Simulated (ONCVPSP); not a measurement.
## Configuration tests for Pa (ONCV)

```json
{
  "Element": "Pa (Z = 91)",
  "Generator": "ONCVPSP 4.0.1",
  "Type": "optimised norm-conserving Vanderbilt (ONCV)",
  "Functional": "PBE",
  "Relativity": "scalar-relativistic",
  "Frozen core": "[Xe] 4f14 5d10",
  "Valence charge": "13",
  "Reference configuration": "5f2 6s2 6p6 6d1 7s2",
  "Partial waves": "6s+7s: rc 2.45 bohr, ncon 4, nbas 8, qcut 5.9 1/bohr, 2 projectors; 6p: rc 2.50 bohr, ncon 4, nbas 8, qcut 5.3 1/bohr, 2 projectors, debl 1.4 Ha; 6d: rc 4.00 bohr, ncon 3, nbas 7, qcut 3.6 1/bohr, 2 projectors, debl 3.5 Ha; 5f: rc 1.85 bohr, ncon 5, nbas 9, qcut 9.6 1/bohr, 2 projectors, debl 1.8 Ha",
  "Local potential": "polynomial inside 1.60 bohr (lpopt 2, dvloc0 0 Ha)",
  "Core correction": "Teter function, fcfact 4.75, rcfact 1.15"
}
```

Energies are relative to the spin-unpolarised reference configuration 5f2 6s2 6p6 6d1 7s2; without spin polarisation the order of configurations can differ from experiment. Not all tests gave a result: 1 of 4 tests not solved or not reliable.

| valence configuration | charge | ΔE all-electron (eV) | error AE − PS (meV) |
| --- | --- | --- | --- |
| 5f2 6s2 6p6 6d1 7s1 | +1 | 6.589 | -4.7 |
| 5f2 6s2 6p6 6d1 7s0 | +2 | 18.414 | -16 |
| 5f2 6s2 6p5 6d1 7s2 | +1 | 26.666 | -56 |

Note: no bound ghost flagged; GHOST(+) flagged for s at 114.7 eV.

Time and hardware: the ONCVPSP run behind this took 8.2 s of wall time on one thread (processor not recorded).
